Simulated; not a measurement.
Reactions of C2H7NOSn (`C[NH][SnH2][CH]=O`).

Isolated molecules relaxed with PBE0-D4/def2-TZVP; ΔE leaves out vibrations. CCSD(T)/CBS is the MP2 limit (def2-TZVPP, def2-QZVPP) plus CCSD(T) − MP2 in def2-TZVPP, frozen cores. This one scheme is used for every species. Functionals use def2-TZVPP. Elements past krypton have def2 core potentials. For Sb, Sn outer-core shells are correlated without core-valence functions, which leaves a few kJ/mol of doubt a bond. One conformer a species, not always the lowest.

```csv
reaction,PBE0-D4 (eV),ωB97X-V (eV),CCSD/CBS(def2) (eV),MP2/CBS(def2) (eV)
`C[NH][SnH2][CH]=O` + `CBO` → `CBOC=O` + `C[NH][SnH3]`,-0.33,-0.36,-0.25,-0.22
`C[NH][SnH2][CH]=O` + `C[SiH3]` → `C[NH][SnH3]` + `C[SiH2]C=O`,-0.09,-0.10,-0.07,-0.04
`C[NH][SnH2][CH]=O` + `[NH2][SbH2]` → `O=C[NH][SbH2]` + `C[NH][SnH3]`,-1.02,-0.99,-0.86,-0.92
`C[NH][SnH2][CH]=O` + H–F → `C[NH][SnH2][F]` + `C=O`,-0.93,-1.08,-1.02,-0.97
```

(1) Give the CCSD(T)/CBS values in the same order. (Estimate.)

Largest T1 diagnostic: 0.017, for `O=C[NH][SbH2]`.

Results:

(1) The program gave: -0.23, -0.05, -0.87, -0.97 eV.

Wall times of runs on species here (2 to 12 atoms): PBE0-D4/def2-TZVPP single point (11 runs), 0.15 to 7 s each; CCSD(T)/def2-TZVPP single point (11 runs), 0.25 s to 12 min each. They ran on 2 to 4 threads of various AMD EPYC, Arm Neoverse and Intel Xeon processors (where recorded). Some hosts were shared with other jobs. The program was a development build.
